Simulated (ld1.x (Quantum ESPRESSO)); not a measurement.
# Te ultrasoft: all-electron and pseudo phase curves

| Quantity | Value |
| --- | --- |
| Element | tellurium (Te) |
| Generator | ld1.x (Quantum ESPRESSO) 7.5 |
| Type | ultrasoft |
| Functional | PBEsol |
| Relativity | fully relativistic |
| Frozen core | [Kr] |
| Valence charge | 16 |
| Reference configuration | 4d10 5s2 5p4 |
| Partial waves | 5s (bound): rcut 1.45, rcutus 1.95 bohr; 5s channel at -0.15 Ry: rcut 1.45, rcutus 1.95 bohr; 5p (bound): rcut 1.50, rcutus 2.05 bohr; 5p channel at 2.88 Ry: rcut 1.50, rcutus 2.05 bohr; 4d (bound): rcut 0.85, rcutus 1.20 bohr; 4d channel at -1.85 Ry: rcut 0.85, rcutus 1.20 bohr |
| Local potential | all-electron potential smoothed inside 1.85 bohr (lloc = -1) |
| Core correction | Bessel-smoothed model core, default radius (core density twice the valence density) |
| Augmentation charge | PSQ, radius 0.95 bohr |

Open shells are filled in proportion to 2j + 1 (rel_dist='average').

The phase is arctan(r·u′/u) with u = r·R(r), unwrapped; energies in Ry, scanned from -5 to 5 Ry. A pole is an energy at which the radial function vanishes at the test radius. The pseudo phase is shifted by a multiple of π to meet the all-electron one at the reference energy, and phase errors are pseudo minus all-electron; the curves can meet again beyond the range given. Levels narrower than the energy grid can be missing from the lists of poles.

```json
{"channel": "s", "radius (bohr)": "2.24", "reference energy (Ry)": "-1.11", "poles, all-electron": "1.05", "poles, pseudo": "1.05, 3.46", "unbroken range about the reference energy with phases within 0.05 rad": "below 3.2", "phase error 1 Ry above the reference energy (rad)": "-0.000"}
{"channel": "p1/2", "radius (bohr)": "2.24", "reference energy (Ry)": "-0.48", "poles, all-electron": "2.46", "poles, pseudo": "2.46", "unbroken range about the reference energy with phases within 0.05 rad": "the whole range", "phase error 1 Ry above the reference energy (rad)": "-0.000"}
{"channel": "p3/2", "radius (bohr)": "2.24", "reference energy (Ry)": "-0.42", "poles, all-electron": "2.80", "poles, pseudo": "2.80", "unbroken range about the reference energy with phases within 0.05 rad": "the whole range", "phase error 1 Ry above the reference energy (rad)": "-0.000"}
{"channel": "d3/2", "radius (bohr)": "2.24", "reference energy (Ry)": "-3.12", "poles, all-electron": "-3.02", "poles, pseudo": "-3.02", "unbroken range about the reference energy with phases within 0.05 rad": "the whole range", "phase error 1 Ry above the reference energy (rad)": "+0.000"}
{"channel": "d5/2", "radius (bohr)": "2.24", "reference energy (Ry)": "-3.01", "poles, all-electron": "-2.90", "poles, pseudo": "-2.90", "unbroken range about the reference energy with phases within 0.05 rad": "the whole range", "phase error 1 Ry above the reference energy (rad)": "+0.000"}
```

Phases in the s channel:

| E (Ry) | all-electron | pseudo |
| --- | --- | --- |
| -5.00 | 1.314 | 1.314 |
| -4.74 | 1.302 | 1.302 |
| -4.48 | 1.288 | 1.288 |
| -4.22 | 1.272 | 1.272 |
| -3.96 | 1.252 | 1.252 |
| -3.70 | 1.229 | 1.229 |
| -3.44 | 1.200 | 1.200 |
| -3.18 | 1.163 | 1.163 |
| -2.92 | 1.115 | 1.115 |
| -2.66 | 1.050 | 1.049 |
| -2.40 | 0.955 | 0.954 |
| -2.14 | 0.807 | 0.807 |
| -1.88 | 0.564 | 0.564 |
| -1.62 | 0.161 | 0.160 |
| -1.36 | -0.369 | -0.369 |
| -1.10 | -0.804 | -0.804 |
| -0.84 | -1.073 | -1.073 |
| -0.58 | -1.234 | -1.234 |
| -0.32 | -1.337 | -1.337 |
| -0.06 | -1.409 | -1.409 |
| 0.20 | -1.462 | -1.462 |
| 0.46 | -1.503 | -1.503 |
| 0.72 | -1.536 | -1.536 |
| 0.98 | -1.564 | -1.564 |
| 1.24 | -1.588 | -1.588 |
| 1.50 | -1.610 | -1.610 |
| 1.76 | -1.630 | -1.630 |
| 2.02 | -1.649 | -1.650 |
| 2.28 | -1.667 | -1.669 |
| 2.54 | -1.685 | -1.689 |
| 2.80 | -1.704 | -1.711 |
| 3.06 | -1.723 | -1.740 |
| 3.32 | -1.744 | -1.839 |
| 3.58 | -1.766 | -4.844 |
| 3.84 | -1.791 | -4.898 |
| 4.10 | -1.820 | -4.932 |
| 4.36 | -1.854 | -4.965 |
| 4.62 | -1.896 | -5.004 |
| 4.88 | -1.947 | -5.049 |

Time and hardware: the run behind this took 1.8 s of wall time on one thread (processor not recorded).
